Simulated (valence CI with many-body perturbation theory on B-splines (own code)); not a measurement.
## Ra XLVIII in brief

Method: configuration interaction combined with many-body perturbation theory (CI+MBPT): five valence electrons over a frozen Dirac-Fock core [Kr], radial functions for each j: 7 s, 7 p, 8 d, 6 f, 4 g, 1 h, with the one-electron correlation potential Σ1 (screened to all orders), the two-electron term Σ2, the three-electron term Σ3, Breit, model QED; selected single and double excitations, second order for the rest, scaled by the run's own slope (own B-spline code, finite nucleus).

The last digits are not significant, and no measured levels were compared; by estimate large intervals hold to a few tenths of a per cent, small ones and those within an open d or f shell to about a per cent. Among the levels kept, up to 390 cm⁻¹ of a level comes from second order outside the variational space, and about a tenth of that is noise between levels of different J, which matters for small intervals. Only levels of the ground parity were solved; by the run's estimate the other parity begins above the list, which can be wrong where configurations are misplaced.

Levels are named by their leading jj configuration (3d3/2^4 stands for four electrons in 3d with j = 3/2), which in mixed levels can hold well under half, so a name can repeat and another be missing.

Rates and lifetimes use the calculated energies. Strong lines usually hold to 10 to 20 %, long lifetimes can be off by a factor of two.

Task: What is the ground level?

Result: (4d3/2^4 4d5/2) J=5/2, composition 26 % 4d⁵ ²D + 24 % 4d⁵ ⁴P + 19 % 4d⁵ ²F, g = 1.258.

Task: What is the ionisation energy?

Result: 2545.5 eV; NIST lists 2544 ± 4 eV (theoretical).

Task: How well does LS coupling describe the low levels?

Result: Among the lowest 20 levels the leading LS term, summed over configurations, holds 49 % on average. For single configurations the figures are 49 % in LS and 98 % in jj coupling. Terms mix most in the J = 5/2 level at 0.00 eV, where the leading one holds 26 %.

The calculation behind this took 80 s of wall time on one thread of Intel Xeon 6975P-C (Granite Rapids). The host was shared with other jobs.
